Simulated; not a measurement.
Values are calculated unless marked as measured or tabulated.
Species: Ac I. Configuration: [Rn] 6d1 7s2 (the NIST ground configuration).

Code: a radial shooting solver on a logarithmic mesh with Libxc functionals. Model: Dirac Kohn-Sham, BLYP, spin-unpolarised, spherical densities, point nucleus; open shells fill j = l - 1/2 first.

Energy parts (hartree):
| part | energy |
|---|---|
| total | -25787.3325 |
| kinetic | 31106.3530 |
| electron-nucleus | -66129.8966 |
| Hartree | 9688.0209 |
| exchange-correlation | -451.8097 |

Orbitals (lengths in bohr, moments of r in powers of bohr; <r^-3> diverges for s and p1/2; r(max) is where P^2 peaks):
1s1/2: occ. 2; eigenvalue (hartree) -3928.494; <r^2> 0.0002867; <r> 0.01431; r(max) 0.008600; small-component weight 1.18e-01
2s1/2: occ. 2; eigenvalue (hartree) -724.4183; <r^2> 0.004250; <r> 0.05940; r(max) 0.05100; small-component weight 2.77e-02
2p1/2: occ. 2; eigenvalue (hartree) -697.6379; <r^2> 0.002950; <r> 0.04832; r(max) 0.03671; small-component weight 2.78e-02
2p3/2: occ. 4; eigenvalue (hartree) -578.1194; <r^2> 0.004120; <r> 0.05814; <r^-3> 31340; r(max) 0.04527; small-component weight 2.38e-02
3s1/2: occ. 2; eigenvalue (hartree) -180.5773; <r^2> 0.02749; <r> 0.1546; r(max) 0.1438; small-component weight 9.44e-03
3p1/2: occ. 2; eigenvalue (hartree) -168.4515; <r^2> 0.02479; <r> 0.1455; r(max) 0.1334; small-component weight 9.39e-03
3p3/2: occ. 4; eigenvalue (hartree) -141.1600; <r^2> 0.03097; <r> 0.1632; <r^-3> 7660; r(max) 0.1504; small-component weight 8.21e-03
3d3/2: occ. 4; eigenvalue (hartree) -121.7816; <r^2> 0.02335; <r> 0.1410; <r^-3> 1358; r(max) 0.1160; small-component weight 8.11e-03
3d5/2: occ. 6; eigenvalue (hartree) -116.1544; <r^2> 0.02500; <r> 0.1463; <r^-3> 1065; r(max) 0.1206; small-component weight 7.81e-03
4s1/2: occ. 2; eigenvalue (hartree) -44.83299; <r^2> 0.1287; <r> 0.3374; r(max) 0.3208; small-component weight 3.37e-03
4p1/2: occ. 2; eigenvalue (hartree) -39.43480; <r^2> 0.1290; <r> 0.3365; r(max) 0.3172; small-component weight 3.27e-03
4p3/2: occ. 4; eigenvalue (hartree) -32.44289; <r^2> 0.1576; <r> 0.3724; <r^-3> 1980; r(max) 0.3507; small-component weight 2.82e-03
4d3/2: occ. 4; eigenvalue (hartree) -23.79335; <r^2> 0.1587; <r> 0.3710; <r^-3> 326.3; r(max) 0.3393; small-component weight 2.61e-03
4d5/2: occ. 6; eigenvalue (hartree) -22.49812; <r^2> 0.1680; <r> 0.3820; <r^-3> 249.2; r(max) 0.3491; small-component weight 2.50e-03
4f5/2: occ. 6; eigenvalue (hartree) -11.16251; <r^2> 0.1666; <r> 0.3761; <r^-3> 59.82; r(max) 0.2999; small-component weight 2.16e-03
4f7/2: occ. 8; eigenvalue (hartree) -10.83634; <r^2> 0.1714; <r> 0.3817; <r^-3> 56.21; r(max) 0.3042; small-component weight 2.11e-03
5s1/2: occ. 2; eigenvalue (hartree) -9.59591; <r^2> 0.5710; <r> 0.7146; r(max) 0.6747; small-component weight 1.04e-03
5p1/2: occ. 2; eigenvalue (hartree) -7.56610; <r^2> 0.6283; <r> 0.7478; r(max) 0.6976; small-component weight 9.46e-04
5p3/2: occ. 4; eigenvalue (hartree) -5.99583; <r^2> 0.7701; <r> 0.8282; <r^-3> 442.4; r(max) 0.7699; small-component weight 7.97e-04
5d3/2: occ. 4; eigenvalue (hartree) -3.04578; <r^2> 1.017; <r> 0.9453; <r^-3> 58.21; r(max) 0.8441; small-component weight 6.11e-04
5d5/2: occ. 6; eigenvalue (hartree) -2.81888; <r^2> 1.081; <r> 0.9750; <r^-3> 43.83; r(max) 0.8688; small-component weight 5.78e-04
6s1/2: occ. 2; eigenvalue (hartree) -1.47032; <r^2> 2.871; <r> 1.603; r(max) 1.464; small-component weight 2.43e-04
6p1/2: occ. 2; eigenvalue (hartree) -0.90881; <r^2> 3.689; <r> 1.811; r(max) 1.612; small-component weight 1.89e-04
6p3/2: occ. 4; eigenvalue (hartree) -0.66216; <r^2> 4.756; <r> 2.054; <r^-3> 66.95; r(max) 1.809; small-component weight 1.48e-04
7s1/2: occ. 2; eigenvalue (hartree) -0.13727; <r^2> 21.57; <r> 4.367; r(max) 3.748; small-component weight 3.17e-05
6d3/2: occ. 1; eigenvalue (hartree) -0.08168; <r^2> 14.57; <r> 3.488; <r^-3> 3.629; r(max) 2.610; small-component weight 5.15e-05
6d5/2: occ. 0; eigenvalue (hartree) -0.06815; <r^2> 16.57; <r> 3.711; <r^-3> 2.535; r(max) 2.745; small-component weight 4.54e-05

The highest occupied level is 6d3/2 at -2.223 eV. The density falls to 0.001 e/bohr^3 at r = 5.53 bohr. For comparison, the ionisation energy in NIST's Atomic Spectra Database is 5.380 eV (measured). In exact Kohn-Sham theory the highest level is minus the ionisation energy, but local and semilocal functionals leave it too shallow, through self-interaction and a potential that decays too fast; potentials with the right tail come closer. Summed over all electrons, <r^2> = 111.6 bohr^2, which gives a Langevin (diamagnetic) susceptibility term of -88.4 x 10^-6 cm^3/mol.

Run on one thread of a shared host, so times are rough (Arm Neoverse V2): 0.19 s of CPU time, 0.19 s wall, 13 iterations on 2728 mesh points.

Beside tabulated values, note that spin-unpolarised runs miss the spin-polarisation part of the exchange energy of open shells.
